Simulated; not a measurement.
Ligand exchange: MgCl2 + C2H2Cl2Si → MgHCl + C2HCl3Si

Gas-phase species: MgCl2 `[Cl][Mg][Cl]`, singlet; C2H2Cl2Si `C#C[SiH](Cl)Cl`, singlet; MgHCl `[MgH][Cl]`, singlet; C2HCl3Si `C#C[Si](Cl)(Cl)Cl`, singlet. The partners trade Cl for H: Mg–Cl and Si–H bonds give way to Mg–H and Si–Cl.

Shapes, held fixed at every level: PBE0-D4/def2-TZVP. Programs: an electronic-structure code. The zero-point and thermal change to 298 K, harmonic and unscaled (PBE0-D4/def2-TZVP), is -7.1 kJ/mol.

```json
{"level": "HF/def2-SVP", "kind": "Hartree–Fock", "ΔH(298 K) (kJ/mol)": "+123.3", "less CCSD(T)/def2-TZVPP": "+31.3"}
{"level": "r2SCAN0-D4/def2-TZVPP", "kind": "global hybrid", "ΔH(298 K) (kJ/mol)": "+94.7", "less CCSD(T)/def2-TZVPP": "+2.7"}
{"level": "wB97M-V/def2-TZVPP", "kind": "range-separated hybrid", "ΔH(298 K) (kJ/mol)": "+87.0", "less CCSD(T)/def2-TZVPP": "-5.0"}
{"level": "B2PLYP/def2-TZVPP", "kind": "double hybrid", "ΔH(298 K) (kJ/mol)": "+96.6", "less CCSD(T)/def2-TZVPP": "+4.6"}
{"level": "MP2/def2-SVP", "kind": "perturbation theory", "ΔH(298 K) (kJ/mol)": "+105.2", "less CCSD(T)/def2-TZVPP": "+13.2"}
{"level": "MP2/def2-TZVPP", "kind": "perturbation theory", "ΔH(298 K) (kJ/mol)": "+90.8", "less CCSD(T)/def2-TZVPP": "-1.2"}
{"level": "CCSD/def2-SVP", "kind": "coupled cluster or CI", "ΔH(298 K) (kJ/mol)": "+107.7", "less CCSD(T)/def2-TZVPP": "+15.7"}
{"level": "CCSD(T)/def2-TZVPP", "kind": "coupled cluster or CI", "ΔH(298 K) (kJ/mol)": "+92.0", "less CCSD(T)/def2-TZVPP": "0.0"}
```

The highest level, CCSD(T)/def2-TZVPP, gives ΔH(298 K) = +92.0 kJ/mol; the levels span +87.0 to +123.3. The column of differences is taken from that level and isn't an error. No measured value is set beside it here. Outer-core shells of Mg are correlated, in sets that cover them unevenly. Sets without diffuse functions underbind ionic bonds of s-block metals.

Cost: 24 timed runs behind this (inputs of 3 to 7 atoms) took 0.25 s to 4.8 min of wall time each (median 4.3 s), on 2 to 4 threads of Arm Neoverse V2 (where recorded). Of these: CCSD(T)/def2-SVP single point (4 runs), 0.25 to 6.5 s each; r2SCAN0-D4/def2-TZVPP single point (4 runs), 0.8 to 14 s each; wB97M-V/def2-TZVPP single point (4 runs), 1.6 to 27 s each; CCSD(T)/def2-TZVPP single point (4 runs), 0.9 s to 3.1 min each; PBE0-D4/def2-TZVP vibrational analysis (4 runs), 3.8 s to 4.8 min each. Each time covers all that its run computed. Some hosts were shared with other jobs. The program was a development build.
